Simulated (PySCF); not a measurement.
Isomers C₃H₁₀O₂Si₂:

A. `InChI=1S/C3H10O2Si2/c4-7(5)3-1-6-2-3/h3-5,7H,1-2,6H2`
B. SMILES [SiH3]/C=C/O[SiH2]OC
C. `[SiH3]CC(=C)O[SiH2]O`

Spectrum 1. 13C{1H} NMR (computed): δ 23.1 (CH), 9.1 (CH2).

Spectrum 2. 13C{1H} NMR (computed): δ 166.0 (C), 91.6 (CH2), 22.6 (CH2).

Spectrum 3. 13C{1H} NMR (computed): δ 154.7 (CH), 101.2 (CH), 52.7 (CH3).

Calculated, not measured (PySCF): geometry from GFN2-xTB, σ from GIAO-PBE0/pcSseg-1. Fast rotation and ring inversion assumed for equivalent nuclei, single conformer, isolated molecule, non-relativistic.

Referencing at the same level of theory: TMS for 13C. Shifts are as computed. Against solution values, carbons near 30 ppm lie about +3 ppm off and those near 130 ppm about +5 ppm. Of 1211 compounds with measured shifts, 218 miss one by over three times the rms of a fit or turn the order of signals round; such compounds aren't used in these exercises.

Q: Which spectrum belongs to which compound?

A: 1–A, 2–C, 3–B.

- Spectrum 1 (A): 2 13C signals; δC 9.1 is an sp3 CH2 bonded to Si; δC 23.1 is an sp3 CH bonded to Si.
- Spectrum 2 (C): 3 13C signals; δC 166.0 is an alkene carbon bearing oxygen; δC 91.6 is a β carbon of an enol-ether or enamine type C=C.
- Spectrum 3 (B): 3 13C signals; δC 154.7 is an alkene carbon bearing oxygen; δC 101.2 is a β carbon of an enol-ether or enamine type C=C.

Run times: 3 timed runs behind this (PBE0/pcSseg-1 NMR shielding; inputs of 17 atoms) needed 31 to 48 s of wall time each, on one thread of various Arm Neoverse processors. The hosts were shared with other jobs, which can slow a run.
